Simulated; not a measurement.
Reactions of C6H10BFO2, SMILES `CC1=CC(C)=[O+][B-](C)(F)O1`.

Calculated with an electronic-structure code (gas phase, PBE0-D4/def2-TZVP geometries, no zero-point term in ΔE). CBS: MP2 limit from def2 TZ/QZ plus the TZ coupled-cluster correction, frozen cores. This one scheme is used for every species, atoms too. For atomizations the MP2-based limit and the directly extrapolated one differ by several kJ/mol either way, and by 10 to 25 for some Ge, Se and Sn compounds, so smaller differences from it don't rank the levels. No spin–orbit coupling; open shells (•) take unrestricted orbitals. Spin–orbit coupling would lower the free atoms: a little for B, C, F, O. One conformer a species, not always the lowest.

Order these by ΔE at CCSD(T)/CBS, lowest first. (Estimate.)
A. `CC1=CC(C)=[O+][B-](C)(F)O1` → B• + 6 C• + F• + 10 H• + 2 O•
B. `CC1=CC(C)=[O+][B-](C)(F)O1` + CH₄ → `CC1=CC(C)=[O+][B-](C)(C)O1` + H–F
C. `CC1=CC(C)=[O+][B-](C)(F)O1` + H₂O → `CC1=CC(C)=[O+][B-](O)(F)O1` + CH₄
D. `CC1=CC(C)=[O+][B-](C)(F)O1` + HCl → `CC1=CC(C)=[O+][B-](C)(Cl)O1` + H–F
E. `CC1=CC(C)=[O+][B-](C)(F)O1` + `OB(Cl)Cl` → `CC1=CC(C)=[O+][B-](Cl)(Cl)O1` + `CB(O)F`
F. `CC1=CC(C)=[O+][B-](C)(F)O1` + H₂O → `CC1=CC(C)=[O+][B-](C)(O)O1` + H–F
G. `CC1=CC(C)=[O+][B-](C)(F)O1` + `[OH][Al]([OH])[F]` → `CC1=CC(C)=[O+][Al-]([OH])([F])[O]1` + `CB(O)F`

G (-120.8 kJ/mol), C (-98.6 kJ/mol), E (-19.3 kJ/mol), D (+39.7 kJ/mol), F (+51.2 kJ/mol), B (+150.4 kJ/mol), A (+8852.7 kJ/mol).

Largest T1 diagnostic: 0.016, for `CC1=CC(C)=[O+][B-](O)(F)O1`.

Wall times of runs on species here (2 to 23 atoms): PBE0-D4/def2-TZVP vibrational analysis (7 runs), 0.8 s to 2.2 min each on 2 threads; PBE0-D4/def2-TZVP relaxation (14 runs), 0.65 to 52 s each on 2 to 5 threads, plus one NVIDIA H100 GPU for 7 of the runs. The processor was AMD EPYC 7R13 (where recorded). Some hosts and some GPUs were shared with other jobs. The program was a development build.
